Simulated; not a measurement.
Reaction (ligand exchange at the Al–N bond): `[SiH3]C[NH][AlH][SH]` + H₂S → `[SH][AlH][SH]` + `NC[SiH3]`

Isolated molecules relaxed with PBE0-D4/def2-TZVP; ΔE leaves out vibrations. CBS: MP2 limit from def2 TZ/QZ plus the TZ coupled-cluster correction, frozen cores. This one scheme is used for every species. DFT in def2-TZVPP. One conformer a species, not always the lowest.

| level | ΔE (eV) |
| --- | --- |
| ωB97X-V | -0.25 |
| B2PLYP | -0.24 |
| PBE | -0.32 |
| r2SCAN | -0.29 |
| HF/def2-TZVPP | -0.32 |
| MP2/def2-TZVPP | -0.23 |
| SCS-MP2/def2-QZVPP | -0.23 |
| CCSD/CBS(def2) | -0.25 |

**Question.** What does CCSD(T)/CBS give? (Estimate.)

**Answer.** The calculation gave: -0.24 eV. The listed levels differ from it by -0.01, 0.00, -0.08, -0.05, -0.08, 0.01, 0.01, -0.01 eV.

Largest T1 diagnostic among the species: 0.012.

In def2-TZVPP, CCSD(T) changes the Hartree–Fock value by +0.10 eV (the triples alone add +0.01 eV) and MP2 changes it by +0.09 eV. The D4 term adds +0.07 eV with B3LYP and +0.04 eV with PBE0; it sums over pairs of atoms, weighted by their polarisabilities, and B3LYP, whose exchange is more repulsive, gets the larger term.

B3LYP here is the variant with VWN-RPA as its local correlation; programs differ in this.

CCSD(T)/CBS has its own doubt, a few kJ/mol and more with outer-core shells, so smaller differences from it don't rank the levels.

Wall-clock times of runs on species here (3 to 13 atoms): PBE0-D4/def2-TZVPP single point (4 runs), 0.25 to 4.8 s each on 2 to 4 threads; PBE0-D4/def2-TZVP vibrational analysis (3 runs), 2.9 to 81 s each on 2 threads. They ran on Arm Neoverse V1 or Arm Neoverse V2 (where recorded). Some hosts were shared, so the times are rough. The program was a development build.
